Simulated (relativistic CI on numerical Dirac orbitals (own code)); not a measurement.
## Energy levels of Rn LVII

Calculated at this level of theory: Dirac-Coulomb-Breit CI, KLI orbitals optimised for each configuration, a model potential for QED, unscaled Slater integrals (own radial code, finite nucleus).

Configuration list (outside the closed core [Ar]): 3d¹⁰4s², 3d¹⁰4s4p, 3d¹⁰4p², 3d¹⁰4s4d, 3d¹⁰4s4f, 3d¹⁰4d², 3d¹⁰4p4d, 3d¹⁰4f², 3d¹⁰4p4f, 3d¹⁰4d4f, 3d¹⁰4s5s, 3d¹⁰4s5p, 3d¹⁰4s5d, 3d¹⁰4s5f, 3d¹⁰4s5g, 3d¹⁰4s6s, 3d¹⁰4s6p, 3d¹⁰4s6d, 3d¹⁰4s6f, 3d⁹4s²4p, 3d¹⁰4s7s, 3d⁹4s²4d, 3d⁹4s²4f, 3d⁹4s²5s, 3d⁹4s²5p, 3d⁹4s²5d. Double excitations out of closed p, d and f shells are left out; levels of such configurations are missing from the list, as are those of other unlisted configurations, and high levels can miss mixing partners. These lack a partner that the ground configuration has and come out too high: 3d⁹4s²4p, 3d⁹4s²4d, 3d⁹4s²4f, 3d⁹4s²5s, 3d⁹4s²5p.

| No. | Configuration | Term | J | E (10³ cm⁻¹) | % | Next component (%) | Landé g | jj configuration (%) |
| --- | --- | --- | --- | --- | --- | --- | --- | --- |
| 1 | 3d¹⁰4s² | ¹S | 0 | 0.0 | 99 |  |  | closed (99) |
| 2 | 3d¹⁰4s4p | ³P° | 0 | 924.3 | 100 |  |  | 4s 4p1/2 (100) |
| 3 | 3d¹⁰4s4p | ³P° | 1 | 1002.1 | 72 | 27 ¹P° | 1.352 | 4s 4p1/2 (99) |
| 4 | 3d¹⁰4p² | ³P | 0 | 2112.0 | 69 | 31 ¹S |  | 4p1/2^2 (99) |
| 5 | 3d¹⁰4s4p | ³P° | 2 | 2719.7 | 100 |  | 1.492 | 4s 4p3/2 (100) |
| 6 | 3d¹⁰4s4p | ¹P° | 1 | 2892.7 | 72 | 28 ³P° | 1.131 | 4s 4p3/2 (99) |
| 7 | 3d¹⁰4p² | ³P | 1 | 3839.2 | 100 |  | 1.494 | 4p1/2 4p3/2 (100) |
| 8 | 3d¹⁰4p² | ¹D | 2 | 3852.1 | 63 | 32 ³P | 1.154 | 4p1/2 4p3/2 (96) |
| 9 | 3d¹⁰4s4d | ³D | 1 | 4348.5 | 100 |  | 0.492 | 4s 4d3/2 (100) |
| 10 | 3d¹⁰4s4d | ³D | 2 | 4394.9 | 74 | 23 ¹D | 1.123 | 4s 4d3/2 (94) |
| 11 | 3d¹⁰4s4d | ³D | 3 | 4721.2 | 100 |  | 1.326 | 4s 4d5/2 (100) |
| 12 | 3d¹⁰4s4d | ¹D | 2 | 4805.8 | 71 | 25 ³D | 1.051 | 4s 4d5/2 (94) |
| 13 | 3d¹⁰4p4d | ³F° | 2 | 5321.0 | 75 | 20 ¹D° | 0.752 | 4p1/2 4d3/2 (100) |
| 14 | 3d¹⁰4p4d | ³D° | 1 | 5501.3 | 52 | 30 ¹P° | 0.819 | 4p1/2 4d3/2 (100) |
| 15 | 3d¹⁰4p² | ³P | 2 | 5668.5 | 63 | 35 ¹D | 1.308 | 4p3/2^2 (98) |
| 16 | 3d¹⁰4p² | ¹S | 0 | 5750.9 | 68 | 31 ³P |  | 4p3/2^2 (99) |
| 17 | 3d¹⁰4p4d | ³P° | 2 | 5793.7 | 48 | 34 ³D° | 1.278 | 4p1/2 4d5/2 (100) |
| 18 | 3d¹⁰4p4d | ³F° | 3 | 5797.1 | 51 | 26 ¹F° | 1.104 | 4p1/2 4d5/2 (97) |
| 19 | 3d¹⁰4s4f | ³F° | 2 | 6414.7 | 100 |  | 0.662 | 4s 4f5/2 (100) |
| 20 | 3d¹⁰4s4f | ³F° | 3 | 6417.3 | 71 | 28 ¹F° | 1.052 | 4s 4f5/2 (96) |
| 21 | 3d¹⁰4s4f | ³F° | 4 | 6513.3 | 100 |  | 1.244 | 4s 4f7/2 (100) |
| 22 | 3d¹⁰4s4f | ¹F° | 3 | 6558.6 | 68 | 29 ³F° | 1.022 | 4s 4f7/2 (95) |
| 23 | 3d¹⁰4p4d | ³D° | 2 | 7192.3 | 51 | 26 ¹D° | 1.034 | 4p3/2 4d3/2 (99) |
| 24 | 3d¹⁰4p4d | ³P° | 0 | 7224.4 | 100 |  |  | 4p3/2 4d3/2 (100) |
| 25 | 3d¹⁰4p4d | ³P° | 1 | 7237.6 | 60 | 36 ³D° | 1.112 | 4p3/2 4d3/2 (99) |
| 26 | 3d¹⁰4p4d | ³F° | 3 | 7256.4 | 46 | 31 ¹F° | 1.102 | 4p3/2 4d3/2 (93) |
| 27 | 3d¹⁰4p4f | ³G | 3 | 7437.2 | 73 | 19 ¹F | 0.818 | 4p1/2 4f5/2 (100) |
| 28 | 3d¹⁰4p4d | ³F° | 4 | 7495.4 | 100 |  | 1.243 | 4p3/2 4d5/2 (100) |
| 29 | 3d¹⁰4p4f | ³F | 2 | 7498.4 | 47 | 30 ¹D | 0.872 | 4p1/2 4f5/2 (99) |
| 30 | 3d¹⁰4p4d | ³P° | 2 | 7558.0 | 46 | 39 ¹D° | 1.239 | 4p3/2 4d5/2 (99) |

Energies count from the lowest computed level; ° marks odd parity. Filled j subshells are mostly left out of the jj labels.

The mean weight of the leading LS term, summed over parents, in these 30 levels is 75 %, and that of the leading jj configuration (from the same eigenvectors) 98 %, so jj coupling describes them better and the LS labels are nominal.

At this charge energies of transitions that change n are usually good to better than 1 %, and those within a shell (Δn = 0) to a few per cent.

LS names give the leading component of a level, which can be under half, so a name can repeat, a term be missing and a line seem to break the LS rules.

Run time: the calculation behind this took 1.1 s (wall time) on one thread of AMD EPYC 9R45 (Zen 5). The host was shared with other jobs.
